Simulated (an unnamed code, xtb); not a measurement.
# Isomers of C4HFN2O in order of energy

7 gas-phase structures of C4HFN2O, from a drawn sample of its isomers (lower ones may exist). Each was relaxed with GFN2-xTB:

A. `N#Cc1conc1F`, a singlet
B. `N#Cc1ncoc1F`, a singlet
C. `N#Cc1ocnc1F`, a singlet
D. `N#Cc1cc(F)no1`, a singlet
E. `N#Cc1cnc(F)o1`, a singlet
F. `N#Cc1ncc(F)o1`, a singlet
G. `N#Cc1cnoc1F`, a singlet

**Question.** Which do you expect lowest at r2SCAN-D4/def2-SVP//GFN2-xTB, and how would the others follow?

**Answer.** Calculated order at r2SCAN-D4/def2-SVP//GFN2-xTB: E (0.0), C (6.0), B (15.8), F (25.8), G (110.5), A (112.9), D (121.6) kJ/mol. Less than 1 kcal/mol parts G and A, so the order within that pair means little.

Energies above the lowest of each column, in kJ/mol; the last columns are at r2SCAN-D4/def2-SVP geometries and were run for some of them only (a dash: not run or not comparable):

```json
{"structure": "E", "GFN2-xTB": "0.0", "HF/STO-3G": "1.0", "r2SCAN-D4/def2-SVP//GFN2-xTB": "0.0", "r2SCAN-D4/def2-SVP": "0.0", "CCSD(T)/def2-SVP + ΔMP2/def2-TZVPP": "0.0"}
{"structure": "C", "GFN2-xTB": "9.1", "HF/STO-3G": "11.1", "r2SCAN-D4/def2-SVP//GFN2-xTB": "6.0", "r2SCAN-D4/def2-SVP": "6.4", "CCSD(T)/def2-SVP + ΔMP2/def2-TZVPP": "8.2"}
{"structure": "B", "GFN2-xTB": "15.4", "HF/STO-3G": "0.0", "r2SCAN-D4/def2-SVP//GFN2-xTB": "15.8", "r2SCAN-D4/def2-SVP": "15.4", "CCSD(T)/def2-SVP + ΔMP2/def2-TZVPP": "12.2"}
{"structure": "F", "GFN2-xTB": "19.7", "HF/STO-3G": "12.4", "r2SCAN-D4/def2-SVP//GFN2-xTB": "25.8", "r2SCAN-D4/def2-SVP": "25.7", "CCSD(T)/def2-SVP + ΔMP2/def2-TZVPP": "25.9"}
{"structure": "G", "GFN2-xTB": "123.4", "HF/STO-3G": "48.9", "r2SCAN-D4/def2-SVP//GFN2-xTB": "110.5", "r2SCAN-D4/def2-SVP": "–", "CCSD(T)/def2-SVP + ΔMP2/def2-TZVPP": "–"}
{"structure": "A", "GFN2-xTB": "118.9", "HF/STO-3G": "61.2", "r2SCAN-D4/def2-SVP//GFN2-xTB": "112.9", "r2SCAN-D4/def2-SVP": "–", "CCSD(T)/def2-SVP + ΔMP2/def2-TZVPP": "–"}
{"structure": "D", "GFN2-xTB": "123.7", "HF/STO-3G": "71.6", "r2SCAN-D4/def2-SVP//GFN2-xTB": "121.6", "r2SCAN-D4/def2-SVP": "–", "CCSD(T)/def2-SVP + ΔMP2/def2-TZVPP": "–"}
```

Every level run on E puts it lowest or level with the lowest. Frequencies (GFN2-xTB) were run for B, C, E, F alone. ΔMP2 is the change of the MP2 energy from the smaller to the larger basis.

Over these structures GFN2-xTB departs from r2SCAN-D4/def2-SVP//GFN2-xTB by 4.1 kJ/mol on average once a common shift is removed. The r2SCAN-D4/def2-SVP//GFN2-xTB energy: about 1.8 s on a shared host (unnamed code).

Hardware for the timed runs behind this: 2 threads of AMD EPYC 7R13 (Zen 3). The machines were shared, and the unnamed code was a development build.
